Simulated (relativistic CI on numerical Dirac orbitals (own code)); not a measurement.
## Radial parameters of Cn⁵⁹⁺

Computed by Dirac-Coulomb-Breit CI, KLI orbitals optimised for each configuration, a model potential for QED, unscaled Slater integrals (own radial code, finite nucleus).

Slater integrals F^k, G^k are unscaled and averaged over j, outside the closed core [Ar] 3d10 4p6 4d10; ζ comes from projecting the Hamiltonian with its Breit term on Σ l·s of the shell.

- 4s2.4f7: F^2(4f,4f) = 464280, F^4(4f,4f) = 304880, F^6(4f,4f) = 223710, ζ(4f) = 96973 cm⁻¹; <r>(4f) = 0.2298, <r^2>(4f) = 0.05986 (bohr units).
- 4s2.4f6.5s: F^2(4f,4f) = 466550, F^4(4f,4f) = 306450, F^6(4f,4f) = 224900, ζ(4f) = 98092, G^3(4f,5s) = 65828 cm⁻¹; <r>(4f) = 0.2288, <r^2>(4f) = 0.05935, <r>(5s) = 0.3958, <r^2>(5s) = 0.1754 (bohr units).
- 4s2.4f5.5s2: F^2(4f,4f) = 468930, F^4(4f,4f) = 308110, F^6(4f,4f) = 226150, ζ(4f) = 99218 cm⁻¹; <r>(4f) = 0.2278, <r^2>(4f) = 0.05882 (bohr units).

Averages of the first 6 configurations, taken without configuration mixing, which lowers the lowest level and can move excited configurations by several eV; other configurations of the list can lie among them:

```json
{"Configuration": "4s2.4f7", "Parity": "odd", "States": "3432", "Average energy above the lowest level (eV)": "140.7"}
{"Configuration": "4s2.4f6.5s", "Parity": "even", "States": "6006", "Average energy above the lowest level (eV)": "751.4"}
{"Configuration": "4s2.4f5.5s2", "Parity": "odd", "States": "2002", "Average energy above the lowest level (eV)": "1381.2"}
{"Configuration": "4s.4f8", "Parity": "even", "States": "6006", "Average energy above the lowest level (eV)": "2187.1"}
{"Configuration": "4f9", "Parity": "odd", "States": "2002", "Average energy above the lowest level (eV)": "4238.6"}
{"Configuration": "4f7.5s2", "Parity": "odd", "States": "3432", "Average energy above the lowest level (eV)": "5484.4"}
```

Time and hardware: the run behind this took 1.4 s (wall time) on one thread (processor not recorded).
